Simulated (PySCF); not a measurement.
C4H2Cl3F. Atoms are numbered in the order given.

```xyz
10

C     -1.1513     3.0685     0.0000
C     -0.4778     1.9501     0.0000
C      0.1972     0.8271     0.0000
Cl     1.9407     0.7890     0.0000
C     -0.4973    -0.5167     0.0000
F     -1.8287    -0.3350     0.0000
Cl    -0.0607    -1.4553     1.4680
Cl    -0.0607    -1.4553    -1.4680
H     -1.4462     3.5547     0.9372
H     -1.4462     3.5547    -0.9372
```
Charge 0, spin multiplicity 1.

Geometry optimised at B3LYP-D3(BJ)/def2-SVP. This is a generated structure with no PubChem entry under its InChIKey; it may be hypothetical. Other conformers were not sampled.

The numbers are results of PBE/def2-TZVP (PySCF), not measurements.

ESP charges are fitted to the potential on shells at 1.4 to 2.0 van der Waals radii. Atomic charges (e):

```
atom    IAO  Mulliken  meta-Löwdin  Löwdin  ESP fit
----  -----  --------  -----------  ------  -------
C1    -0.31     -0.25        -0.25   -0.16    -0.60
C2     0.04      0.06         0.03   -0.08     0.29
C3    -0.09     -0.08        -0.06   -0.51    -0.09
Cl4    0.02     -0.06        -0.01    0.43    -0.01
C5     0.29      0.25         0.31   -0.93    -0.18
F6    -0.24     -0.10        -0.22    0.23     0.01
Cl7   -0.04     -0.07        -0.06    0.36     0.03
Cl8   -0.04     -0.07        -0.06    0.36     0.03
H9     0.19      0.16         0.16    0.15     0.26
H10    0.19      0.16         0.16    0.15     0.26
```

Give the Mayer and Wiberg (Löwdin basis) orders of the bonds. (Estimate from the structure and the level; the computed values follow.)


| bond | Mayer | Wiberg |
|---|---|---|
| C1–C2 | 1.96 | 2.16 |
| C2–C3 | 1.82 | 1.93 |
| C3–Cl4 | 1.13 | 1.65 |
| C3–C5 | 0.96 | 1.18 |
| C5–F6 | 1.17 | 1.78 |
| C5–Cl7 | 1.13 | 1.62 |
| C5–Cl8 | 1.13 | 1.62 |
| C1–H9 | 0.92 | 0.86 |
| C1–H10 | 0.92 | 0.86 |
